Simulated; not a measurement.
Reaction (hydrogenolysis of a C–C bond): `C[CH](Cl)[ZnH]` + H₂ → `Cl[CH2][ZnH]` + CH₄

Calculated with an electronic-structure code (gas phase, PBE0-D4/def2-TZVP geometries, no zero-point term in ΔE). CCSD(T)/CBS adds triple-zeta CCSD(T) − MP2 to the extrapolated MP2 energy (def2 sets, frozen cores). This one scheme is used for every species. DFT in def2-TZVPP. B3LYP here is the variant with VWN-RPA as its local correlation; programs differ in this. Scalar relativity is left out up to krypton.

`C[CH](Cl)[ZnH]`:

```xyz
9

C     0.254    0.506    1.035
C     0.124   -0.535   -0.053
Cl   -1.317   -1.601    0.292
Zn   -0.277    0.046   -1.885
H     0.341    0.047    2.025
H     1.154    1.105    0.860
H    -0.600    1.185    1.058
H     0.971   -1.222   -0.018
H    -0.650    0.469   -3.315
```

H₂:

```xyz
2

H    -0.137    0.312    0.152
H     0.137   -0.312   -0.152
```

`Cl[CH2][ZnH]`:

Cartesian coordinates in Å:
```
Cl 1.835 -0.690 0.137
C 0.467 0.391 -0.330
Zn -1.128 -0.420 0.459
H 0.709 1.383 0.051
H 0.463 0.436 -1.419
H -2.346 -1.100 1.102
```

CH₄:

```xyz
5

C     0.000    0.000    0.000
H    -0.089   -1.063   -0.221
H    -0.024    0.150    1.079
H    -0.829    0.538   -0.460
H     0.942    0.376   -0.398
```

CCSD(T)/CBS gives -65.9 kJ/mol.

Question: Another level gave -73.2 kJ/mol. Which?
A. MP2/def2-TZVPP
B. B2PLYP/def2-TZVPP
C. B3LYP/def2-TZVPP
D. PBE0-D4/def2-TZVPP

Answer: B. B2PLYP -73.2, B3LYP -78.6, MP2/def2-TZVPP -63.1, PBE0-D4 -67.9 kJ/mol.

Largest T1 diagnostic among the species: 0.014.

In def2-TZVPP, CCSD(T) changes the Hartree–Fock value by +22.4 kJ/mol (the triples alone add +5.0 kJ/mol) and MP2 changes it by +26.6 kJ/mol. From PBE to PBE0 (25 % exact exchange), in def2-TZVPP and without D4, ΔE moves by −3.7 kJ/mol.

CCSD(T)/CBS has its own doubt, a few kJ/mol, so smaller differences from it don't rank the levels.

Wall-clock times of runs on species here (2 to 9 atoms): CCSD(T)/def2-TZVPP single point (2 runs), 0.1 to 0.55 s each on 2 threads; PBE0-D4/def2-TZVPP single point (4 runs), 0.05 to 3.2 s each on 2 to 4 threads; PBE0-D4/def2-TZVP vibrational analysis (3 runs), 0.15 to 59 s each on 2 threads; PBE0-D4/def2-TZVP relaxation (4 runs), 0.15 to 26 s each on 2 to 4 threads. They ran on Arm Neoverse V1 or Arm Neoverse V2 (where recorded). Some hosts were shared, so the times are rough. The program was a development build.
